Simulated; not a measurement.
The same path of C$_{3}$H$_{9}$B (13 atoms, charge 0, multiplicity 1) was run twice with different band settings. Lost on the way: B1–C2, C3–H4. Made: C2–H4.

These are results of RKS PBE/6-31G* in the program, not measurements.

Relaxed end points:

```xyz
13
Properties=species:S:1:pos:R:3
B -0.005 -0.010 0.002
C 1.299 0.574 0.682
C -1.345 -0.121 0.834
H -1.239 0.016 1.924
C 0.039 -0.465 -1.513
H 1.705 -0.217 1.347
H 2.110 0.860 -0.009
H 1.083 1.425 1.355
H -2.023 0.682 0.474
H -1.893 -1.062 0.640
H 0.256 0.415 -2.151
H -0.878 -0.944 -1.897
H 0.890 -1.152 -1.689
```

```xyz
13
Properties=species:S:1:pos:R:3
B -1.228 -0.403 -0.786
C 1.742 0.753 1.567
C -2.134 -0.139 0.244
H 0.738 0.359 1.342
C -0.252 -0.716 -1.930
H 2.450 -0.081 1.683
H 2.077 1.406 0.746
H 1.709 1.335 2.501
H -2.304 0.872 0.633
H -2.732 -0.921 0.727
H -0.374 -0.016 -2.776
H -0.500 -1.721 -2.325
H 0.809 -0.729 -1.625
```

Common settings: movable images 5; climbing image yes; optimiser quadratic models (default); start path through a guess of the saddle point; force threshold 0.05 eV/Å; iteration limit 60; end points relaxed.

| run | spring |
| --- | --- |
| 1 | 5.0 eV/Å² |
| 2 | 20.0 eV/Å² |

(1) What does each run give, and how far can it be trusted?

Results:

(1) Run 1: converged after 36 iterations, highest image 2.654 eV above the first end. Neighbouring images differ by up to 2.6 eV, so the band resolves the path poorly. A vibrational analysis at the climbing image gives one clearly imaginary mode, 840i cm⁻¹: a first-order saddle point.
Run 2: converged after 22 iterations, highest image 2.654 eV above the first end. Neighbouring images differ by up to 2.6 eV, so the band resolves the path poorly. Another band between the same ends (5 images) ends at a top of the same energy, where a vibrational analysis finds 1 clearly imaginary mode.
The orbitals stay closed-shell, which can raise the energy where a bond breaks towards radicals; this wasn't checked here.

Wall times: PBE/6-31G* relaxation (2 runs, 13 atoms), 8.2 to 44 s each; PBE/6-31G* vibrational analysis, 65 s; PBE/6-31G* path search (2 runs, 13 atoms), 2.4 to 3.9 min each. They ran on 2 threads of Arm Neoverse V1. Launch command: `dft run input.yaml --threads 2 --pin off --max-ram 3072MiB --backend cpu --events-out ev --progress --plain --runs-dir out`. The times give a sense of scale, and aren't a controlled comparison. The hosts were shared with other jobs. The program was a development build.
